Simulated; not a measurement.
A geometry optimisation was started from the structure below. F3H5Si3, drawn as F[SiH2][Si](F)(F)[SiH3].

```xyz
11

Si     1.7744    -0.2754    -0.4634
Si     0.0391    -0.0809     0.9270
Si    -1.7962     0.3821    -0.2563
F     -2.0813    -0.8635    -1.3563
F      0.3322     1.1655     2.0240
F     -0.1791    -1.5291     1.7624
H      2.9882    -0.5814     0.3079
H      1.5100    -1.3596    -1.4207
H      1.9569     0.9887    -1.1919
H     -2.9454     0.5097     0.6520
H     -1.5988     1.6440    -0.9846
```
Charge 0, spin multiplicity 1.

### Question
What does the optimisation end at, by PBE0/def2-TZVP, restricted?

### Answer
After 17 energy evaluations the energy has fallen by 13.5 kcal/mol and the intended bonds are there. The end point (C1): minimum.

Final geometry:
```xyz
11

Si     1.9624    -0.3617    -0.4708
Si     0.0527    -0.0622     0.8673
Si    -1.9842     0.4315    -0.2252
F     -2.1679    -0.6099    -1.4345
F      0.3176     1.1380     1.8942
F     -0.1543    -1.3753     1.7575
H      3.1534    -0.5912     0.3878
H      1.7508    -1.5285    -1.3658
H      2.1660     0.8586    -1.2954
H     -3.1483     0.3010     0.6872
H     -1.9481     1.7998    -0.8022
```

Another start of this set ends 4.26 kcal/mol lower at this level (F[SiH2][SiH2][SiH](F)F; C1). Bonds are judged by distance (1.2 times the sum of covalent radii, 1.32 for bridging hydrogen, 1.5 where pieces are held stiffly; atoms across a flat four-ring of two O, N, S or halogen bridges, and doubly bridged s-block atoms, are not joined).
